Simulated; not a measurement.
Series InX3: HSE06-D4/def2-TZVP single points on relaxed structures, gas phase. Core potentials for I, In, no spin–orbit coupling. Binding counts from free atoms in the multiplicity of their measured ground term, without zero-point energy. The structures are stationary points that may keep the symmetry of their start.

Problem. Estimate the order by binding per atom (eV), lowest first.
A. InH3 (singlet)
B. InI3 (singlet)
C. InF3 (singlet)
D. In(NH2)3 (InN3H6) (singlet)
E. InCl3 (singlet)
F. InMe3 (C3H9In) (singlet)

Solution. A (1.83), B (1.98), E (2.57), C (3.06), D (3.13), F (3.58).

In full:

```
          species  atoms    state            geometry  HOMO (eV)  LUMO (eV)  gap (eV)  binding per atom (eV)  point group (within 0.1 Å)
             InF3      4  singlet   PBE0-D4/def2-TZVP     -10.73      -3.79      6.94                   3.06                         D3h
            InCl3      4  singlet    PBE0-D4/def2-SVP      -9.04      -3.49      5.56                   2.57                         D3h
             InI3      4  singlet    PBE0-D4/def2-SVP      -7.46      -3.51      3.95                   1.98                         D3h
             InH3      4  singlet   PBE0-D4/def2-TZVP      -7.77      -2.25      5.52                   1.83                         D3h
In(NH2)3 (InN3H6)     10  singlet     PBE-D4/def2-SVP      -6.47      -1.54      4.93                   3.13                           –
   InMe3 (C3H9In)     13  singlet  r2SCAN-D4/def2-SVP      -6.61      -1.23      5.38                   3.58                           –
```

The gap (eV) runs from 3.95 (InI3) to 6.94 (InF3).

Timing: 18 of the runs behind this (inputs of 4 to 13 atoms) took 0.3 to 16 s of wall time each (median 2.5 s), on 2 to 4 threads of various AMD EPYC and Arm Neoverse processors. For example: PBE0-D4/def2-TZVP single point (6 runs, 4 to 13 atoms), 0.3 to 6 s each; PBE0-D4/def2-SVP relaxation (2 runs, 4 atoms), 3.7 to 16 s each. Each time covers all that its run computed. The hosts were shared with other jobs. The program was a development build.
